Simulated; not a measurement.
Consider the formal exchange of groups at a B–O bond: `B[O][AlH][CH2]S` + `C=C(C)F` → `B/C=C(/C)F` + `[OH][AlH][CH2]S`.

Calculated with an electronic-structure code (gas phase, PBE0-D4/def2-TZVP geometries, no zero-point term in ΔE). CCSD(T)/CBS is the MP2 limit (def2-TZVPP, def2-QZVPP) plus CCSD(T) − MP2 in def2-TZVPP, frozen cores. DFT in def2-TZVPP. B3LYP here is the variant with VWN-RPA as its local correlation; programs differ in this. Each species was taken in one conformer, which may not be the lowest.

Task: Is it downhill or uphill in electronic energy at CCSD(T)/CBS, and by how much? (An estimate is asked.)

Result: The calculation gave: Uphill: ΔE = +24.9 kcal/mol.

Task: What do these levels give: PBE-D4, B3LYP-D4, ωB97M-V, B2PLYP, r2SCAN, PBE0, B3LYP, MP2/def2-TZVPP, SCS-MP2/def2-TZVPP, CCSD/def2-TZVPP, MP2/def2-QZVPP, CCSD/CBS(def2)? (Estimate.)

Result: Computed: PBE-D4 22.5, B3LYP-D4 25.4, ωB97M-V 24.7, B2PLYP 25.2, r2SCAN 23.4, PBE0 23.4, B3LYP 25.5, MP2/def2-TZVPP 24.2, SCS-MP2/def2-TZVPP 25.4, CCSD/def2-TZVPP 25.8, MP2/def2-QZVPP 24.2, CCSD/CBS(def2) 25.6 kcal/mol.

Largest T1 diagnostic among the species: 0.013.

In def2-TZVPP, CCSD(T) changes the Hartree–Fock value by −3.1 kcal/mol (the triples alone add −0.7 kcal/mol) and MP2 changes it by −3.9 kcal/mol. From PBE to PBE0 (25 % exact exchange), in def2-TZVPP and without D4, ΔE moves by +0.8 kcal/mol.

Wall-clock times of runs on species here (9 to 11 atoms): PBE-D4/def2-TZVPP single point (4 runs), 1.3 to 3.4 s each; B97M-V/def2-TZVPP single point (3 runs), 4.1 to 13 s each; MP2/def2-QZVPP single point (4 runs), 9.5 to 29 s each; PBE0-D4/def2-TZVP vibrational analysis (3 runs), 53 s to 3.1 min each. They ran on 2 to 4 threads of various Arm Neoverse processors. The hosts were shared with other jobs. The program was a development build.
